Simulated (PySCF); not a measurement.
I2Zn, charge +2, singlet, geometry from GFN2-xTB of the parent state (such geometries of metal compounds can be far from the true shape) (a state made from the parent by changing its charge) (core potentials on I); B3LYP/def2-SV(P) in PySCF.

The PySCF input:
```python
from pyscf import gto, scf, dft

mol = gto.M(
    atom='''
Zn    0.00000000    0.00000000    0.00000000
I    -0.00000000   -0.00000000   -2.44623139
I     0.00000000    0.00000000    2.44623139
''',
    basis='def2-sv(p)',
    ecp={'I': 'def2-sv(p)'},
    charge=2,
    verbose=4,
)

mf = dft.RKS(mol)
mf.xc = 'b3lyp'
mf.kernel()
```

Question: Predict the main parts of the log of this PySCF run.

Answer: 
```
PySCF version 2.14.0

[INPUT] verbose = 4
[INPUT] num. atoms = 3
[INPUT] num. electrons = 78
[INPUT] charge = 2
[INPUT] spin (= nelec alpha-beta = 2S) = 0
[INPUT] symmetry False subgroup None
[INPUT] Mole.unit = angstrom
[INPUT] Symbol           X                Y                Z      unit          X                Y                Z       unit  Magmom
[INPUT]  1 Zn     0.000000000000   0.000000000000   0.000000000000 AA    0.000000000000   0.000000000000   0.000000000000 Bohr   0.0
[INPUT]  2 I      0.000000000000   0.000000000000  -2.446231390000 AA    0.000000000000   0.000000000000  -4.622707364414 Bohr   0.0
[INPUT]  3 I      0.000000000000   0.000000000000   2.446231390000 AA    0.000000000000   0.000000000000   4.622707364414 Bohr   0.0

nuclear repulsion = 392.086251003631
number of shells = 30
number of NR pGTOs = 188
number of NR cGTOs = 76
basis = def2-sv(p)
ecp = {'I': 'def2-sv(p)'}

******** <class 'pyscf.dft.rks.RKS'> ********
method = RKS
initial guess = minao
damping factor = 0
level_shift factor = 0
DIIS = <class 'pyscf.scf.diis.CDIIS'>
diis_start_cycle = 1
diis_space = 8
diis_damp = 0
SCF conv_tol = 1e-09
SCF conv_tol_grad = None
SCF max_cycles = 50
direct_scf = True
direct_scf_tol = 1e-13
XC library pyscf.dft.libxc version 7.1.2
    S. Lehtola, C. Steigemann, M. J. T. Oliveira, and M. A. L. Marques,  SoftwareX 7, 1–5 (2018)
XC functionals = b3lyp
    P. J. Stephens, F. J. Devlin, C. F. Chabalowski, and M. J. Frisch,  J. Phys. Chem. 98, 11623 (1994)
radial grids:
    Treutler-Ahlrichs [JCP 102, 346 (1995); DOI:10.1063/1.469408] (M4) radial grids

becke partition: Becke, JCP 88, 2547 (1988); DOI:10.1063/1.454033
pruning grids: <function nwchem_prune>
grids dens level: 3
symmetrized grids: False
atomic radii adjust function: <function treutler_atomic_radii_adjust>
small_rho_cutoff = 0
Set gradient conv threshold to 3.16228e-05
Initial guess from minao.
tot grids = 64560
init E= -2312.19200688923

WARN: HOMO -1.14887730814024 == LUMO -1.14887352783827

cycle= 1 E= -2368.19785082379  delta_E=  -56  |g|= 5.04  |ddm|= 11.9

WARN: HOMO -0.460646062295383 == LUMO -0.460646062295366

cycle= 2 E= -2362.73629654514  delta_E= 5.46  |g|=    6  |ddm|=   15
  HOMO = -0.638902586149884  LUMO = -0.635036701232213  gap/eV = 0.10520
cycle= 3 E= -2373.74529191483  delta_E=  -11  |g|= 0.751  |ddm|= 11.9
  HOMO = -0.664616253620817  LUMO = -0.649380544307957  gap/eV = 0.41458
cycle= 4 E= -2373.66146046505  delta_E= 0.0838  |g|= 0.821  |ddm|= 2.76
  HOMO = -0.672084429830605  LUMO = -0.654605696572354  gap/eV = 0.47562
cycle= 5 E= -2373.96234233189  delta_E= -0.301  |g|= 0.113  |ddm|= 1.52
  HOMO = -0.670091389187452  LUMO = -0.651631252988437  gap/eV = 0.50233
cycle= 6 E= -2373.96612265217  delta_E= -0.00378  |g|= 0.0453  |ddm|= 0.174
  HOMO = -0.673273666813862  LUMO = -0.654741405094187  gap/eV = 0.50429
cycle= 7 E= -2373.96642963743  delta_E= -0.000307  |g|= 0.00797  |ddm|= 0.0448
  HOMO = -0.672892764104576  LUMO = -0.654298723134857  gap/eV = 0.50597
cycle= 8 E= -2373.96644139437  delta_E= -1.18e-05  |g|= 0.000787  |ddm|= 0.0101
  HOMO = -0.672874985071066  LUMO = -0.654278636556154  gap/eV = 0.50603
cycle= 9 E= -2373.96644154027  delta_E= -1.46e-07  |g|= 6.56e-05  |ddm|= 0.00131
  HOMO = -0.672886776865309  LUMO = -0.654289241401888  gap/eV = 0.50606
cycle= 10 E= -2373.96644154206  delta_E= -1.79e-09  |g|= 7.21e-06  |ddm|= 0.000158
  HOMO = -0.672885615151228  LUMO = -0.654288095060727  gap/eV = 0.50606
cycle= 11 E= -2373.96644154207  delta_E= -1.05e-11  |g|= 2.33e-06  |ddm|= 1.21e-05
  HOMO = -0.672885752571981  LUMO = -0.654288230142108  gap/eV = 0.50606
Extra cycle  E= -2373.96644154149  delta_E= 5.78e-10  |g|= 3.24e-05  |ddm|= 5.82e-05
converged SCF energy = -2373.96644154149
```
